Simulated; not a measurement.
Reactions of `[OH][Zr]([OH])([OH])[c]1ccccc1`.

Program: an electronic-structure code. Geometries: PBE0-D4/def2-TZVP. ΔE: electronic, gas phase. CCSD(T)/CBS is the MP2 limit (def2-TZVPP, def2-QZVPP) plus CCSD(T) − MP2 in def2-TZVPP, frozen cores. This one scheme is used for every species. Functionals use def2-TZVPP. B3LYP here is the variant with VWN-RPA as its local correlation; programs differ in this. Elements past krypton have def2 core potentials. For Se, Zr outer-core shells are correlated without core-valence functions, which leaves a few kJ/mol of doubt a bond. Scalar relativity is left out up to krypton. Each species was taken in one conformer, which may not be the lowest.

```csv
reaction,CCSD(T)/CBS(def2) (kJ/mol)
`[OH][Zr]([OH])([OH])[c]1ccccc1` + `C[SeH]` → `C[Se][Zr]([OH])([OH])[OH]` + `c1ccccc1`,-135
`[OH][Zr]([OH])([OH])[c]1ccccc1` + `c1ccccc1` → `[OH][Zr]([OH])([c]1ccccc1)[c]1ccccc1` + H₂O,?
`[OH][Zr]([OH])([OH])[c]1ccccc1` + CH₃NH₂ → `C[NH][Zr]([OH])([OH])[OH]` + `c1ccccc1`,-92
`[OH][Zr]([OH])([OH])[c]1ccccc1` + H₂S → `[OH][Zr]([OH])([OH])[SH]` + `c1ccccc1`,-133
`[OH][Zr]([OH])([OH])[c]1ccccc1` + H–F → `[OH][Zr]([OH])([OH])[F]` + `c1ccccc1`,?
`[OH][Zr]([OH])([OH])[c]1ccccc1` + HCl → `[OH][Zr]([OH])([Cl])[c]1ccccc1` + H₂O,-45
`[OH][Zr]([OH])([OH])[c]1ccccc1` + `CCNC` → `CC[N](C)[Zr]([OH])([OH])[OH]` + `c1ccccc1`,-95
```

Question: Fill in the missing values. (Estimate.)

Answer: the program gave: `[OH][Zr]([OH])([OH])[c]1ccccc1` + `c1ccccc1` → `[OH][Zr]([OH])([c]1ccccc1)[c]1ccccc1` + H₂O: +164.0 kJ/mol; `[OH][Zr]([OH])([OH])[c]1ccccc1` + H–F → `[OH][Zr]([OH])([OH])[F]` + `c1ccccc1`: -210.2 kJ/mol.

Largest T1 diagnostic: 0.017, for `[OH][Zr]([OH])([OH])[SH]`.

Wall-clock times of runs on species here (2 to 27 atoms): CCSD(T)/def2-QZVPP single point (4 runs), 0.75 to 8 s each on 2 threads; CCSD(T)/def2-TZVPP single point (16 runs), 0.25 s to 9.1 min each on 2 to 10 threads, plus one NVIDIA H100 GPU for 5 of the runs. They ran on various AMD EPYC and Arm Neoverse processors (where recorded). Some hosts and some GPUs were shared, so the times are rough. The program was a development build.
